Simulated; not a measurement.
The nobelium ion No3+, configuration [Rn] 5f13.

All-electron calculation, Dirac Kohn-Sham, OLYP, spin-unpolarised, spherical densities, point nucleus; open shells fill j = l - 1/2 first. Program: a radial shooting solver on a logarithmic mesh with Libxc functionals.

Energy parts (eV):
| part | energy |
|---|---|
| total | -1001966.56 |
| kinetic | 1321002.60 |
| electron-nucleus | -2671881.63 |
| Hartree | 365097.44 |
| exchange-correlation | -16184.97 |

Orbitals (lengths in bohr, moments of r in powers of bohr; <r^-3> diverges for s and p1/2):
| orbital | occ. | eigenvalue (eV) | <r^2> | <r^-3> | <1/r> |
|---|---|---|---|---|---|
| 1s1/2 | 2 | -150016.8 | 0.0001916 | - | 151.4 |
| 2s1/2 | 2 | -29216.70 | 0.002774 | - | 39.22 |
| 2p1/2 | 2 | -28240.80 | 0.001864 | - | 38.99 |
| 2p3/2 | 4 | -21742.93 | 0.003019 | 51750 | 25.71 |
| 3s1/2 | 2 | -7629.247 | 0.01808 | - | 14.02 |
| 3p1/2 | 2 | -7190.687 | 0.01608 | - | 13.88 |
| 3p3/2 | 4 | -5652.636 | 0.02209 | 13450 | 10.34 |
| 3d3/2 | 4 | -4997.814 | 0.01635 | 2420 | 10.25 |
| 3d5/2 | 6 | -4707.541 | 0.01791 | 1740 | 9.624 |
| 4s1/2 | 2 | -2075.598 | 0.08218 | - | 6.001 |
| 4p1/2 | 2 | -1873.208 | 0.08099 | - | 5.873 |
| 4p3/2 | 4 | -1451.558 | 0.1064 | 3758 | 4.663 |
| 4d3/2 | 4 | -1142.498 | 0.1030 | 649.5 | 4.494 |
| 4d5/2 | 6 | -1068.673 | 0.1106 | 452.3 | 4.274 |
| 4f5/2 | 6 | -660.9965 | 0.09881 | 118.6 | 4.042 |
| 4f7/2 | 8 | -640.2196 | 0.1023 | 109.3 | 3.959 |
| 5s1/2 | 2 | -503.6721 | 0.3323 | - | 2.733 |
| 5p1/2 | 2 | -419.4912 | 0.3531 | - | 2.614 |
| 5p3/2 | 4 | -308.1473 | 0.4646 | 984.6 | 2.146 |
| 5d3/2 | 4 | -187.5997 | 0.5553 | 147.1 | 1.928 |
| 5d5/2 | 6 | -171.2657 | 0.6005 | 100.2 | 1.838 |
| 6s1/2 | 2 | -94.1320 | 1.586 | - | 1.139 |
| 6p1/2 | 2 | -68.5558 | 1.944 | - | 1.017 |
| 6p3/2 | 4 | -50.6478 | 2.784 | 147.3 | 0.8201 |
| 5f5/2 | 6 | -37.9627 | 1.184 | 14.92 | 1.341 |
| 5f7/2 | 7 | -35.4797 | 1.265 | 13.29 | 1.300 |

The highest occupied level is 5f7/2 at -35.480 eV. For comparison, the ionisation energy in NIST's Atomic Spectra Database is 41.5 eV (semi-empirical). In exact Kohn-Sham theory the highest level is minus the ionisation energy, but local and semilocal functionals leave it too shallow, through self-interaction and a potential that decays too fast; potentials with the right tail come closer.

Beside tabulated values, note that spin-unpolarised runs miss the spin-polarisation part of the exchange energy of open shells.

The run behind this took 0.22 s of wall time on one thread (processor not recorded).
